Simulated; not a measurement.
Kinetic energies: the exact non-interacting value of the Kohn-Sham orbitals and orbital-free approximations, as 100 (|E| - |E exact|)/|E exact|, negative where the magnitude is too small. Species: Ca2+ [Ar]; As4+ [Ar] 3d10 4s1; He [He]. Calculated with a radial shooting solver on a logarithmic mesh with Libxc functionals: non-relativistic Kohn-Sham, PBE, spin-polarised, spherical densities, point nucleus. Every spin shell is full or empty, so the densities are truly spherical. Functionals are evaluated on that one density, not self-consistently.

| functional | Ca2+ | As4+ | He |
|---|---|---|---|
| exact (hartree) | 676.033 | 2230.34 | 2.85595 |
| Thomas-Fermi | -6.93 | -6.10 | -11.25 |
| von Weizsacker | -43.26 | -52.11 | 0.00 |
| TF + vW/5 | +4.41 | +3.48 | +8.75 |
| LC94 | +0.10 | -0.02 | -0.44 |
| APBEK | +0.21 | +0.06 | -0.51 |
| Perdew 92 | -0.62 | -0.77 | -0.11 |
| LKT | +28.01 | +22.62 | +58.84 |
| PG1 | +22.52 | +17.91 | +51.16 |
| DePristo-Kress | +0.04 | -0.13 | -0.41 |
| Ernzerhof | -0.09 | -0.41 | +3.08 |

Time and hardware: 3 timed runs behind this took 0.12 to 0.24 s of wall time each, on one thread (processor not recorded).
